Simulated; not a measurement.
trans-[VCl2(ox)2]2- (VC4Cl2O8²⁻), relaxed as a doublet with UKS PBE-D4/def2-SVP, starting from the GFN2-xTB (ALPB water) geometry. Force threshold 0.03 eV/Å.

A multiply charged anion in the gas phase is held together partly by the finite basis. The highest occupied level of the charge -2 doublet lies above zero (up to 2.45 eV). The electron is either unbound and held by the finite basis, or the level is raised by self-interaction error. Another isomer (doublet) lies 0.17 eV lower at PBE0-D4/def2-TZVP; other spin states weren't run for this one.

Start:

```tsv
atom	x (Å)	y (Å)	z (Å)
C1	-1.5087	-0.4430	2.2401
C2	-0.0432	0.0330	2.6655
C3	1.5088	0.4427	-2.2404
C4	0.0435	-0.0332	-2.6653
Cl5	-0.7007	2.1928	-0.0390
Cl6	0.6985	-2.1918	0.0381
O7	-1.5798	-0.4862	0.9859
O8	-2.3538	-0.6993	3.0769
O9	0.3128	0.1663	3.8143
O10	0.6156	0.2255	1.5944
O11	1.5796	0.4886	-0.9862
O12	2.3547	0.6974	-3.0770
O13	-0.3123	-0.1696	-3.8139
O14	-0.6156	-0.2242	-1.5938
V15	0.0006	0.0010	0.0004
```

| step | energy (eV) | largest force component (eV/Å) | SCF passes |
| --- | --- | --- | --- |
| 1 | -71202.6837 | 3.388 | 67 |
| 2 | -71203.5550 | 1.862 | 42 |
| 3 | -71203.7700 | 0.763 | 42 |
| 4 | -71203.8093 | 0.286 | 42 |
| 5 | -71203.8161 | 0.261 | 43 |
| 6 | -71203.8215 | 0.204 | 38 |
| 7 | -71203.8232 | 0.116 | 38 |
| 8 | -71203.8244 | 0.030 | 36 |
| 9 | -71203.8245 | 0.013 | 27 |

Force components are those of the run's own axes.

End:

```csv
atom,x (Å),y (Å),z (Å)
C1,-1.500,-0.437,2.354
C2,-0.061,0.030,2.824
C3,1.499,0.437,-2.354
C4,0.061,-0.030,-2.823
Cl5,-0.716,2.243,-0.040
Cl6,0.717,-2.242,0.040
O7,-1.563,-0.481,1.047
O8,-2.393,-0.709,3.148
O9,0.236,0.146,4.007
O10,0.707,0.258,1.789
O11,1.563,0.481,-1.048
O12,2.392,0.709,-3.149
O13,-0.237,-0.146,-4.007
O14,-0.707,-0.257,-1.789
V15,0.000,0.000,0.000
```

By distances, no bond broke or formed. The bond that changes most is O10–V15, from 1.72 to 1.94 Å (atoms count from 1).

No frequencies were taken in this run, so the end may be a saddle point.

Run time 21 s (2 threads of AMD EPYC 7R13 on a shared host and a share (18 GiB) of an NVIDIA H100 80GB HBM3), peak host memory 0.87 GiB.
